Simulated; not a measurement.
Lu52+, 19 electrons, occupied as [Ar] 3d1. All-electron calculation, Dirac Kohn-Sham, PBE, spin-unpolarised, spherical densities, finite nucleus; open shells fill j = l - 1/2 first; Fermi nuclear charge, rms radius 5.37 fm. Program: a radial shooting solver on a logarithmic mesh with Libxc functionals.

Spin-orbit splittings of the eigenvalues, e(l+1/2) - e(l-1/2), with zeta = 2 splitting/(2l+1) and mean radii in bohr:

shell  occ.  splitting (eV)  zeta (eV)  <r> j=l-1/2  <r> j=l+1/2
2p        6            1134      756.1      0.06685      0.07425
3p        6           285.2      190.1       0.1873       0.1988
3d        1           66.70      26.68       0.1712       0.1748

The run behind this took 0.07 s of wall time on one thread (processor not recorded).
